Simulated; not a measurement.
input.yaml

```yaml
crystal:
  periodic: [false, false, false]
  atoms:
    - { symbol: Si, position_ang: [-0.952477, 1.031517, 0.286744] }
    - { symbol: C, position_ang: [-0.000493, -0.333333, -0.591828] }
    - { symbol: C, position_ang: [1.23912, -0.895388, 0.005011] }
    - { symbol: S, position_ang: [-0.186907, -1.991493, 0.147581] }
    - { symbol: H, position_ang: [-0.538254, 2.377331, -0.225197] }
    - { symbol: H, position_ang: [-0.653258, 0.942241, 1.746338] }
    - { symbol: H, position_ang: [-2.416646, 0.863655, 0.052931] }
    - { symbol: H, position_ang: [-0.043207, -0.341173, -1.689033] }
    - { symbol: H, position_ang: [2.027773, -1.230803, -0.676758] }
    - { symbol: H, position_ang: [1.607548, -0.473654, 0.947211] }
basis:
  gaussian: { orbitals: def2-SVP }
hamiltonian:
  xc: pbe0
neb:
  order_check: false
  images: 5
  f_tol: 0.05
  max_iterations: 60
  optimiser: fire
  climbing: immediate
  final_atoms:
    - { symbol: Si, position_ang: [-0.96700325, 1.21847031, 0.44075836] }
    - { symbol: C, position_ang: [0.10183443, 0.08327719, -0.5360018] }
    - { symbol: C, position_ang: [1.29312543, -0.63250569, -0.12409412] }
    - { symbol: S, position_ang: [-0.20685476, -1.68276378, -0.33363258] }
    - { symbol: H, position_ang: [-0.4638761, 2.61477494, 0.24777448] }
    - { symbol: H, position_ang: [-1.03504233, 1.00593325, 1.9371493] }
    - { symbol: H, position_ang: [-2.36850689, 1.11728986, -0.07153399] }
    - { symbol: H, position_ang: [-0.01324018, -2.1903104, -1.59775502] }
    - { symbol: H, position_ang: [2.0607773, -0.9073355, -0.87118189] }
    - { symbol: H, position_ang: [1.68198535, -0.67793017, 0.91151726] }
  initial_path:
    images:
      - { positions_ang: [[-0.952477, 1.031517, 0.286744], [-0.000493, -0.333333, -0.591828], [1.23912, -0.895388, 0.005011], [-0.186907, -1.991493, 0.147581], [-0.538254, 2.377331, -0.225197], [-0.653258, 0.942241, 1.746338], [-2.416646, 0.863655, 0.052931], [-0.043207, -0.341173, -1.689033], [2.027773, -1.230803, -0.676758], [1.607548, -0.473654, 0.947211]] }
      - { positions_ang: [[-0.92600227, 1.03873716, 0.30312062], [0.02299076, -0.27394188, -0.60909798], [1.24682164, -0.84848696, -0.00742463], [-0.12308393, -1.92724474, 0.04050279], [-0.48058588, 2.40249384, -0.1292774], [-0.71704338, 0.9150862, 1.76046544], [-2.38268809, 0.94239597, 0.00294821], [-0.21638118, -0.66394221, -1.67768828], [2.06420057, -1.14697721, -0.65468063], [1.59497076, -0.48922018, 0.97413187]] }
      - { positions_ang: [[-0.89952753, 1.04595732, 0.31949724], [0.04647451, -0.21455075, -0.62636796], [1.25452329, -0.80158592, -0.01986026], [-0.05926086, -1.86299647, -0.06657542], [-0.42291775, 2.42765668, -0.0333578], [-0.78082877, 0.8879314, 1.77459288], [-2.34873017, 1.02113695, -0.04703458], [-0.38955537, -0.98671143, -1.66634357], [2.10062813, -1.06315141, -0.63260325], [1.58239352, -0.50478637, 1.00105274]] }
      - { positions_ang: [[-0.8730528, 1.05317748, 0.33587386], [0.06995827, -0.15515963, -0.64363794], [1.26222493, -0.75468488, -0.03229589], [0.0045622, -1.79874821, -0.17365364], [-0.36524963, 2.45281952, 0.06256179], [-0.84461415, 0.8607766, 1.78872032], [-2.31477226, 1.09987792, -0.09701737], [-0.56272955, -1.30948064, -1.65499885], [2.1370557, -0.97932562, -0.61052588], [1.56981629, -0.52035255, 1.02797361]] }
      - { positions_ang: [[-0.90436962, 1.10827509, 0.37083536], [0.08058366, -0.07568069, -0.60775923], [1.2725251, -0.71395848, -0.0628953], [-0.06591012, -1.76008673, -0.22697995], [-0.39812512, 2.50680466, 0.12429936], [-0.90809021, 0.90916215, 1.83819664], [-2.3326838, 1.1056819, -0.08852291], [-0.37956643, -1.60309056, -1.63591757], [2.11162957, -0.95532891, -0.69741121], [1.60720597, -0.57287842, 0.98915482]] }
      - { positions_ang: [[-0.93568643, 1.1633727, 0.40579686], [0.09120905, 0.00379825, -0.57188051], [1.28282526, -0.67323208, -0.09349471], [-0.13638244, -1.72142525, -0.28030627], [-0.43100061, 2.5607898, 0.18603692], [-0.97156627, 0.9575477, 1.88767297], [-2.35059535, 1.11148588, -0.08002845], [-0.19640331, -1.89670048, -1.6168363], [2.08620343, -0.93133221, -0.78429655], [1.64459566, -0.6254043, 0.95033604]] }
      - { positions_ang: [[-0.96700325, 1.21847031, 0.44075836], [0.10183443, 0.08327719, -0.5360018], [1.29312543, -0.63250569, -0.12409412], [-0.20685476, -1.68276378, -0.33363258], [-0.4638761, 2.61477494, 0.24777448], [-1.03504233, 1.00593325, 1.9371493], [-2.36850689, 1.11728986, -0.07153399], [-0.01324018, -2.1903104, -1.59775502], [2.0607773, -0.9073355, -0.87118189], [1.68198535, -0.67793017, 0.91151726]] }
```

Command:

```bash
$ dft run input.yaml --threads 2 --pin off --max-ram 3072MiB --backend cpu --events-out ev --progress --plain --runs-dir out
```

Hardware: 2 threads of Intel(R) Xeon(R) Platinum 8375C CPU @ 2.90GHz (Ice Lake) (shared host).

Task: Roughly how long does this run take, and how much memory?

Result: 5.1 min, with a peak of 0.21 GiB, for 38 band iterations.
